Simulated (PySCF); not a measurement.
Spectra and structures to be paired. Computed, not measured: TDDFT PBE0/def2-SVPD, vertical, gas phase, core orbitals frozen in the response in PySCF 2.14.0, density-fitted response routines. Geometries: GFN2-xTB; one conformer of each isolated species. Triplets are in the Tamm–Dancoff approximation.

A. `c1cpccp1`
B. `CC(C)(Cl)CC(=O)O`
C. `Fc1oc2ccccc2p1`
D. `C(C)[C@H]1C(=C1)C#C`
E. `C=CCC=C1C=C1`

Lowest singlet levels (six at most, fewer where fewer were computed) with oscillator strengths:

1. 283 nm (f 0.023); 280 nm (f 0.011); 277 nm (f 0.208); 270 nm (f 0.000); 248 nm (f 0.000); 239 nm (f 0.000); T1 2.50 eV
2. 301 nm (f 0.011); 226 nm (f 0.140); 215 nm (f 0.002); 212 nm (f 0.006); 200 nm (f 0.002); 197 nm (f 0.000); T1 3.10 eV
3. 256 nm (f 0.118); 247 nm (f 0.002); 231 nm (f 0.003); 220 nm (f 0.001); 218 nm (f 0.228); 206 nm (f 0.004); T1 2.99 eV
4. 267 nm (f 0.000); 247 nm (f 0.157); 212 nm (f 0.000); 206 nm (f 0.003); 187 nm (f 0.029); 183 nm (f 0.009); T1 3.03 eV
5. 210 nm (f 0.000); 173 nm (f 0.000); 171 nm (f 0.002); 170 nm (f 0.001); 170 nm (f 0.000); 166 nm (f 0.083); T1 5.36 eV

Problem. Which spectrum belongs to which structure?

Solution. 1 = A, 2 = E, 3 = C, 4 = D, 5 = B.
- A: S1 at 4.38 eV, HOMO-1→LUMO (99%); Löwdin shares by element: HOMO phosphorus 51%, carbon 23% or more (atoms not listed hold the other 26%); LUMO phosphorus 59%, carbon 20% or more (atoms not listed hold the other 21%); HOMO -7.06 and LUMO -2.35 eV; point group D2h, 3 of its 6 listed states under f = 0.0005.
- B: S1 at 5.90 eV, HOMO→LUMO (70%), HOMO-2→LUMO (27%); Löwdin shares by element: HOMO oxygen 47%, chlorine 31%, carbon 9% or more; LUMO carbon 48% or more, oxygen 42%; HOMO -8.40 and LUMO -0.27 eV; point group Cs, 3 of its 6 listed states under f = 0.0005.
- C: S1 at 4.85 eV, HOMO→LUMO (89%); Löwdin shares by element: HOMO carbon 40% or more, phosphorus 26% (atoms not listed hold the other 34%); LUMO carbon 35% or more, phosphorus 22%, oxygen 9% (atoms not listed hold the other 34%); HOMO -6.69 and LUMO -1.31 eV; point group Cs.
- D: S1 at 4.64 eV, HOMO-1→LUMO (98%); Löwdin shares by element: HOMO carbon 72% or more (atoms not listed hold the other 28%); LUMO carbon 85% or more (atoms not listed hold the other 15%); HOMO -6.89 and LUMO -1.20 eV.
- E: S1 at 4.12 eV, HOMO→LUMO (99%); Löwdin shares by element: HOMO carbon 81% or more (atoms not listed hold the other 19%); LUMO carbon 86% or more, hydrogen 7% or more; HOMO -5.92 and LUMO -0.66 eV.

Cost: 5 timed runs behind this (TDDFT PBE0/def2-SVPD; inputs of 10 to 17 atoms) needed 27 to 76 s of wall time each (median 29 s), on one thread of various Arm Neoverse processors. The hosts were shared with other jobs, which can slow a run.
